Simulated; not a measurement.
Dispersion coefficients C6 (hartree bohr^6) between ground-configuration atoms and ions, from the Casimir-Polder integral (3/pi) of alpha_A(iw) alpha_B(iw). Method: scalar-relativistic Kohn-Sham, LDA (Slater exchange, VWN5 correlation), spin-unpolarised, spherical densities, finite nucleus; Fermi nuclear charge, rms radius of each element as measured or else 0.836 A^(1/3) + 0.57 fm; computed with a radial shooting solver on a logarithmic mesh with Libxc functionals. Response by self-consistent Sternheimer equations with the Hartree and adiabatic LDA kernel, the relativistic mass of each level held fixed and spin-orbit coupling left out. For heavy and open-shell atoms this level of theory can miss by tens of per cent.

C6,Ar+,Cm,Xe,Hs,Eu,Es+,Ca+,O
Ar+,32.12,,,,,,,
Cm,202.6,1951,,,,,,
Xe,96.71,698.8,306.3,,,,,
Hs,129.8,1000,418.6,578.2,,,,
Eu,208.3,2201,739.3,1075,2529,,,
Es+,104.7,876.3,344.2,482.8,962.2,412.3,,
Ca+,90.20,922.1,316.7,458.2,1053,407.2,439.6,
O,24.24,160.5,74.18,100.3,166.8,81.58,71.96,18.40

Static polarisabilities (bohr^3): Ar+ ([Ne] 3s2 3p5) 7.101, Cm ([Rn] 5f7 6d1 7s2) 134.9, Xe ([Xe]) 28.72, Hs ([Rn] 5f14 6d6 7s2) 45.93, Eu ([Xe] 4f7 6s2) 163.6, Es+ ([Rn] 5f11 7s1) 47.12, Ca+ ([Ar] 4s1) 65.06, O ([He] 2s2 2p4) 6.013. The combination rule 2 Ca Cb / ((alpha_b/alpha_a) Ca + (alpha_a/alpha_b) Cb) gives 95.68 for Ar+-Xe, against 96.71 from the integral.

Timing: 8 timed runs behind this needed 0.38 to 2.6 s of wall time each (median 1.4 s), on one thread (processor not recorded).
